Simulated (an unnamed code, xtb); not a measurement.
**Two isomers of C3H5KZn**

Structure I: `C/C=[CH]\[Zn][K]`, a singlet. Structure II: `C/C=[CH]/[Zn][K]`, a singlet. Both are isolated molecules in the gas phase, relaxed with PBE0-D3(BJ)/def2-SVP.

Estimate E(II) − E(I) at the level CCSD(T)/def2-SVP + ΔMP2/def2-TZVPP.

Too close to call at this level: CCSD(T)/def2-SVP + ΔMP2/def2-TZVPP gives E(II) − E(I) = −0.40 kcal/mol.

Level by level:

```csv
level,geometry,E(II) − E(I) (kcal/mol),departure from the last row (kcal/mol),"job, with rough time for the two"
PBE0-D3(BJ)/def2-SVP,PBE0-D3(BJ)/def2-SVP,+0.17,+0.57,"optimisation, 94 s"
HF/def2-SVP,PBE0-D3(BJ)/def2-SVP,−0.70,−0.30,part of the CCSD(T) run
MP2/def2-SVP,PBE0-D3(BJ)/def2-SVP,−0.12,+0.28,part of the CCSD(T) run
CCSD(T)/def2-SVP,PBE0-D3(BJ)/def2-SVP,−0.11,+0.29,single point
CCSD(T)/def2-SVP + ΔMP2/def2-TZVPP,PBE0-D3(BJ)/def2-SVP,−0.40,,"single point, 96 s"
```

As drawn, both hold the same kinds of bond in the same numbers.

The largest departure from CCSD(T)/def2-SVP + ΔMP2/def2-TZVPP is that of PBE0-D3(BJ)/def2-SVP, 0.57 kcal/mol. Levels run at GFN2-xTB geometries aren't shown. The last row adds to CCSD(T) the change of the MP2 difference between the two basis sets, here −0.29 kcal/mol.

With harmonic frequencies from PBE0-D3(BJ)/def2-SVP (ideal gas, rigid rotor, one conformer each, 298.15 K, 1 atm): on the last row, ΔE + ΔZPE = −0.50 kcal/mol. A mode under 50 cm⁻¹ makes harmonic enthalpies and free energies unreliable, so none is given.

The correlated steps freeze 13 core orbitals; the last core shell of K and Zn is correlated, in a basis made for valence electrons. Run with the unnamed code; the last row on 2 threads of Arm Neoverse V1 on a shared host.

Timing: 14 timed runs behind this (inputs of 10 atoms), on 2 threads of Arm Neoverse V1. The machines were shared, and the unnamed code was a development build.
